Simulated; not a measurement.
Kinetic energies: the exact non-interacting value of the Kohn-Sham orbitals and orbital-free approximations, in hartree. Species: Bh [Rn] 5f14 6d5 7s2; In+ [Kr] 4d10 5s2; In3+ [Kr] 4d10; No [Rn] 5f14 7s2. Method: non-relativistic Kohn-Sham, exchange-only PBE, spin-polarised, spherical densities, point nucleus; computed with a radial shooting solver on a logarithmic mesh with Libxc functionals. Every spin shell is full or empty, so the densities are truly spherical. Functionals are evaluated on that one density, not self-consistently.

| functional | Bh | In+ | In3+ | No |
|---|---|---|---|---|
| exact | 36732.4 | 5739.32 | 5737.70 | 32788.0 |
| Thomas-Fermi | 35194 | 5434.1 | 5432.4 | 31392 |
| TF + vW | 46980 | 7835.1 | 7833.7 | 42084 |
| TF + vW/9 | 36503 | 5700.9 | 5699.3 | 32580 |
| TF + vW/5 | 37551 | 5914.3 | 5912.7 | 33531 |
| APBEK | 36753 | 5746.9 | 5745.1 | 32806 |
| revAPBEK | 36797 | 5757.2 | 5755.5 | 32846 |
| Perdew 92 | 36506 | 5701.4 | 5699.8 | 32583 |
| Thakkar | 36422 | 5707.4 | 5705.7 | 32514 |
| LKT | 41976 | 6849.4 | 6848.4 | 37552 |
| PG1 | 40809 | 6611.8 | 6610.9 | 36493 |
| Ernzerhof | 36569 | 5717.0 | 5715.5 | 32640 |

Run times: 4 timed runs behind this took 0.13 to 0.25 s of wall time each, on one thread (processor not recorded).
